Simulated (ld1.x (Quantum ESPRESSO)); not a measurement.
## Cutoff test, Nb (Z = 41), TM

ld1.x (Quantum ESPRESSO) 7.5 input, shortened:

```
&input
   title='Nb', zed=41., rel=1, dft='PBESOL', iswitch=3,
   config='[Kr] 4d4 5s1 5p0'
 /
 &inputp
   pseudotype=2, tm=.true., lloc=2,
   nlcc=.true., new_core_ps=.true., rcore=1.50
 /
3
4S  1  0   2.00   0.00  1.65  1.65  0.0
4P  2  1   6.00   0.00  1.95  1.95  0.0
4D  3  2   4.00   0.00  1.55  1.55  0.0
 &test
   configts(1)='4s2 4p6 4d4 5s1 5p0'
 /
```

Occupied shells without a wave of their own: 5s. They enter only through the test configuration that unscreens the potential, and ld1.x also counts them in the model core charge.

The pseudo-atom Hamiltonian at the reference potential is diagonalised in spherical Bessel functions j_l(qr) that vanish at 20 bohr, with q² up to the cutoff. All-electron valence levels (Ry): 4s -4.2887, 5s -0.2950, 4p -2.5351, 5p -0.0798, 4d -0.2246.

**Question.** How do the lowest levels (Ry) of each channel move with the cutoff, and are there ghosts?

**Answer.**

| cutoff (Ry) | s #1 | s #2 | p #1 | p #2 | p #3 | d #1 | d #2 | f #1 | f #2 | Σ f·Δε (mRy) |
| --- | --- | --- | --- | --- | --- | --- | --- | --- | --- | --- |
| 8 | -4.1505 | -0.2947 | -2.0768 | -0.0543 | 0.0574 | -0.0121 | 0.0695 | 0.1032 | 0.2226 | 3885.0 |
| 12 | -4.1616 | -0.2976 | -2.4128 | -0.0717 | 0.0512 | -0.0844 | 0.0597 | 0.1032 | 0.2225 | 1554.8 |
| 15 | -4.1852 | -0.2979 | -2.5047 | -0.0778 | 0.0494 | -0.1219 | 0.0575 | 0.1032 | 0.2225 | 806.2 |
| 21 | -4.2542 | -0.3010 | -2.5328 | -0.0803 | 0.0487 | -0.1887 | 0.0549 | 0.1032 | 0.2225 | 229.4 |
| 25 | -4.2706 | -0.3019 | -2.5344 | -0.0805 | 0.0486 | -0.2033 | 0.0545 | 0.1032 | 0.2225 | 127.4 |
| 35 | -4.2825 | -0.3024 | -2.5347 | -0.0806 | 0.0486 | -0.2215 | 0.0540 | 0.1032 | 0.2225 | 28.1 |
| 45 | -4.2838 | -0.3028 | -2.5351 | -0.0806 | 0.0486 | -0.2242 | 0.0539 | 0.1032 | 0.2225 | 12.4 |
| 50 | -4.2859 | -0.3033 | -2.5351 | -0.0806 | 0.0486 | -0.2245 | 0.0539 | 0.1032 | 0.2225 | 6.4 |
| 60 | -4.2880 | -0.3036 | -2.5351 | -0.0806 | 0.0486 | -0.2245 | 0.0539 | 0.1032 | 0.2225 | 1.7 |
| 70 | -4.2885 | -0.3037 | -2.5351 | -0.0806 | 0.0486 | -0.2245 | 0.0539 | 0.1032 | 0.2225 | 0.6 |
| 90 | -4.2886 | -0.3037 | -2.5351 | -0.0806 | 0.0486 | -0.2246 | 0.0539 | 0.1032 | 0.2225 | 0.3 |
| 400 | -4.2887 | -0.3037 | -2.5351 | -0.0806 | 0.0486 | -0.2246 | 0.0539 | 0.1032 | 0.2225 | 0.0 |

Result: no extra level below or beside the all-electron valence levels (s, p, d, f tested); 10 mRy is reached at 50 Ry and 1 mRy at 70 Ry.

ld1.x takes every shell without a wave as core, so the model core holds the 5s electrons as well and exchange and correlation see them twice. This cancels in the reference configuration, but the file is broken for other ones, and its errors say nothing about a proper core correction. Its largest configuration-test error is -1186 meV.

Cost: the run behind this took 2.1 s on one thread (processor not recorded).
